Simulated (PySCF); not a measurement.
Estimate the missing entries of this data sheet.

C4H9NO2Si2.
SMILES with atom numbers: `[CH2:1]=[CH:2][O:3][Si@:4]([OH:5])([SiH3:6])[CH2:7][C:8]#[N:9]` (hydrogens: H10, H11 on C1; H12 on C2; H13 on O5; H14, H15, H16 on Si6; H17, H18 on C7)

Conformer (atom-mapped SMILES and torsion angles): `[CH2:1]=[CH:2][O:3][Si@:4]([OH:5])([SiH3:6])[CH2:7][C:8]#[N:9]`: C1–C2–O3–Si4 -7°, C2–O3–Si4–O5 61°, O3–Si4–C7–C8 -87°, H–O5–Si4–O3 63°.

| property | level | value |
| --- | --- | --- |
| point group of the GFN2-xTB geometry | GFN2-xTB | ? |
| rotational constants A, B, C of the GFN2-xTB geometry | GFN2-xTB | 1.436, 0.875, 0.662 GHz |
| dipole moment | PBE0/pcSseg-1 | 3.11 D |
| HOMO energy | PBE0/pcSseg-1 | ? |
| LUMO energy | PBE0/pcSseg-1 | ? |
| 13C chemical shifts (computed TMS as zero) by class | GIAO PBE0/pcSseg-1 | 155.2 (C2), 121.5 (C8), 99.2 (C1), 7.6 (C7) ppm |
| 1H chemical shifts (computed TMS as zero) by class | GIAO PBE0/pcSseg-1 | ? |
| isotropic shieldings of nuclei other than C and H, by class | GIAO PBE0/pcSseg-1 | -31 (N9), 176 (O3), 270 (O5), 367 (Si4), 475 (Si6) ppm |

Gas-phase values; electronic properties from PySCF, density fitting. Isolated species at its GFN2-xTB geometry (one conformer only). GFN2-xTB frequencies show an imaginary mode (38i cm⁻¹), so this geometry is no minimum at that level. NMR classes are plain means over equivalent atoms (diastereotopic ones count apart unless rotation or inversion swaps them), as if these changed places fast; in this geometry the members of some classes differ.

**Question.** Give the LUMO energy.

**Answer.** -0.38 eV.

**Question.** What is the HOMO energy?

**Answer.** -7.34 eV.

**Question.** What are the 1H chemical shifts (computed TMS as zero) by class?

**Answer.** 6.63 (H12), 4.89 (H10), 4.57 (H11), 3.80 (H13), 3.43 (H14/H15/H16), 1.66 (H18), 1.39 (H17) ppm.

**Question.** Give the point group of the GFN2-xTB geometry.

**Answer.** C1.

With B = h/(8π²I), that is 505.379 GHz u Å² over I, the principal moments of inertia are 351.8, 577.3 and 762.9 u Å² (most abundant isotopes); the inertial defect Ic − Ia − Ib is -166.2 u Å² (zero for a rigid planar frame, negative otherwise). A dipole of 3.11 D is allowed in C1, and pure rotational transitions are dipole-allowed. In atomic units the dipole is 1.22 e·bohr (1 au = 2.5417 D).

Time and hardware: the PBE0/pcSseg-1 NMR shielding run behind this (18 atoms in its input) took 79 s of wall time on one thread of Arm Neoverse V1, with a peak memory of 0.94 GiB. The host was shared with other jobs, which can slow a run.
